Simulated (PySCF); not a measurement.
Heavy-atom effects in Mo(H2O)(CO)5 (SMILES [O+]#[C-]->[Mo](<-[OH2])(<-[C-]#[O+])(<-[C-]#[O+])(<-[C-]#[O+])<-[C-]#[O+])

Cartesian coordinates in Å; atom numbers follow the order of the lines, from 1:
```xyz
14

Mo    0.0526   -0.0028   -0.1326
O     0.0445   -0.0215    2.2026
H    -0.4241   -0.7830    2.5628
H    -0.3965    0.7517    2.5728
C     0.0828    0.0115   -2.0911
O     0.0989    0.0188   -3.2427
C     2.1056   -0.0205   -0.1412
O     3.2467   -0.0319   -0.2108
C    -1.9846    0.0153   -0.2172
O    -3.1258    0.0279   -0.3253
C     0.0827    2.0399   -0.1724
O     0.1019    3.1823   -0.2519
C     0.0476   -2.0454   -0.2037
O     0.0484   -3.1862   -0.3060
```

Calculated values (PySCF 2.14.0): GIAO shieldings, PBE0/pcSseg-1 (x2c-TZVPall-2c with s functions decontracted on Mo), no solvent, finite nuclei, PBE0-D3(BJ)/def2-SVP geometry.

Equivalent atoms are averaged.

Isotropic shieldings, SFX2C-1e:
| atoms | σ (ppm) |
| --- | --- |
| Mo1 | 669 |
| O2 | 384.2 |
| O6 | -100.8 |
| O8/O10/O12/O14 | -85.2 |
| C5 | -44.9 |
| C7/C9/C11/C13 | -31.1 |
| H3/H4 | 30.54 |

Q: Give the shieldings of the two-component calculation and the changes.

A: 
```
         atoms  place against the nearest atom past Zn  spin change  σ, full (ppm)
           Mo1                                  itself         +447           1116
            O2                                  bonded         +9.9          394.1
            O6                            2 bonds away         +1.8          -99.0
O8/O10/O12/O14                            2 bonds away         +0.7          -84.5
            C5                                  bonded         +6.5          -38.4
 C7/C9/C11/C13                                  bonded         +2.5          -28.6
         H3/H4                            2 bonds away        +0.06          30.60
```

Spin change: spin–orbit X2C less spin-free X2C; at a heavy nucleus it also holds the spin-dependent field terms, which shield all compounds of the element alike (a few ppm at F already). Among H and C the largest spin change is at C5 (bonded): shielded by 6.5 ppm, so its chemical shift falls against a spin-free estimate.

Q: How much does spin–orbit coupling lower the total energy, and what happens to the HOMO–LUMO gap?

A: With screened-nuclear spin–orbit coupling the energy falls by 7.2 eV, nearly all of it in the cores of the heavy atoms; the gap stays at 4.11 eV.

Cost: of two timed runs behind this (inputs of 14 atoms), the shorter needed 3.3 min of wall time and the longer 11 min, on one thread of Arm Neoverse V1. The hosts were shared with other jobs, which can slow a run.
